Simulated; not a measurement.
`O=[N+]([O-])c1ccccc1O`. The species carries charge 0 and has multiplicity 1.

```xyz
15

O    -1.0756   -2.8927    0.3983
N    -1.4820   -1.7688    0.1805
O    -2.6431   -1.4666    0.0282
C    -0.4838   -0.7048    0.1282
C     0.6789   -0.8902    0.8606
C     1.6556    0.0839    0.8839
C     1.4681    1.2446    0.1447
C     0.3203    1.4230   -0.6021
C    -0.6846    0.4567   -0.6251
O    -1.7885    0.6105   -1.3696
H     0.7882   -1.8166    1.4086
H     2.5545   -0.0598    1.4692
H     2.2256    2.0196    0.1453
H     0.1861    2.3273   -1.1882
H    -1.7196    1.4340   -1.8626
```

Question: What are the harmonic wavenumbers in cm⁻¹ at PBE0-D4/def2-TZVP (finite differences of forces, unscaled)? (An estimate is asked.)

Answer: The calculation gave: 46, 132, 238, 244, 364, 388, 404, 452, 536, 561, 583, 679, 710, 764, 807, 846, 861, 894, 962, 973, 1076, 1111, 1176, 1185, 1200, 1320, 1342, 1392, 1438, 1502, 1546, 1651, 1663, 1698, 3178, 3206, 3223, 3240, 3846.

Question: Is this a minimum?

Answer: Yes, all 39 modes are real.

Question: Give the ideal-gas thermochemistry at 298.15 K and 1 bar (rigid rotor, harmonic oscillator; point group C1, symmetry number 1).

Answer: Zero-point energy 283.7 kJ/mol; H(298) − E = 307.1 kJ/mol; entropy 372.4 J/(mol·K), of which translation 170.4, rotation 122.3, vibration 79.7; G(298) − E = 196.1 kJ/mol. Modes under 100 cm⁻¹ are hindered rotations or soft bends, so the harmonic entropy is rough.

Question: Rotational constants (cm⁻¹)?

Answer: 0.07905, 0.04238, 0.02827.

Wall-clock times of runs on this molecule (15 atoms): PBE0-D4/def2-TZVP relaxation, 26 s; PBE0-D4/def2-TZVP vibrational analysis, 8 min. They ran on one NVIDIA H100 GPU, with 2 threads of AMD EPYC 7R13. The hosts and some GPUs were shared, and the program was a development build.
